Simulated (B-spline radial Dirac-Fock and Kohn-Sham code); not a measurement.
Two-hole binding energies of Db⁴⁺

System: Db⁴⁺ in the configuration [Rn] 5f14 6d1 (predicted ground configuration).

Input of the calculation (task.json; shells as n, l, electrons):

```json
{"items": [{
  "Z": 105,
  "q": 4,
  "cfg": [[1, 0, 2], [2, 0, 2], [2, 1, 6], [3, 0, 2], [3, 1, 6], [3, 2, 10], [4, 0, 2], [4, 1, 6], [4, 2, 10], [4, 3, 14], [5, 0, 2], [5, 1, 6], [5, 2, 10], [5, 3, 14], [6, 0, 2], [6, 1, 6], [6, 2, 1]],
  "A": 268,
  "rrms": 5.9599,
  "do": ["binding", "quiet", "double"]
}]}
```

Command: `python xray_run.py task.json out`

The computed values come from a radial atomic solver: Dirac-Fock (average of configuration) total-energy differences with a finite nucleus, the Breit interaction including its frequency dependence, and self-energy and vacuum-polarisation corrections. U is the two-hole binding energy less the two single-hole energies, the effective repulsion of the holes after relaxation. Each two-hole energy is an average over J within one jj subconfiguration.

```csv
holes,E(a) (eV),E(b) (eV),E(ab) (eV),U (eV)
1s⁻¹ 2p1/2⁻¹,160773.1,30915.0,192540.6,852.5
2s⁻²,31933.5,31933.5,64283.4,416.4
2p3/2⁻²,23439.3,23439.3,47249.0,370.5
2s⁻¹ 3p1/2⁻¹,31933.5,8035.7,40151.8,182.5
2s⁻¹ 3p3/2⁻¹,31933.5,6242.1,38324.0,148.4
2s⁻¹ 3d5/2⁻¹,31933.5,5201.9,37292.5,157.2
2p3/2⁻¹ 3s⁻¹,23439.3,8504.4,32104.6,160.9
2p3/2⁻¹ 3d5/2⁻¹,23439.3,5201.9,28794.9,153.8
3d3/2⁻²,5528.8,5528.8,11182.9,125.3
3d5/2⁻²,5201.9,5201.9,10522.2,118.5
4d3/2⁻¹ 4d5/2⁻¹,1338.1,1251.9,2635.3,45.2
4d5/2⁻²,1251.9,1251.9,2547.8,43.9
4f5/2⁻²,798.9,798.9,1645.4,47.5
5d5/2⁻²,233.0,233.0,?,?
```

**Question.** Give the missing two-hole energy and U.

**Answer.** E(ab) = 489.3 eV and U = 23.3 eV.
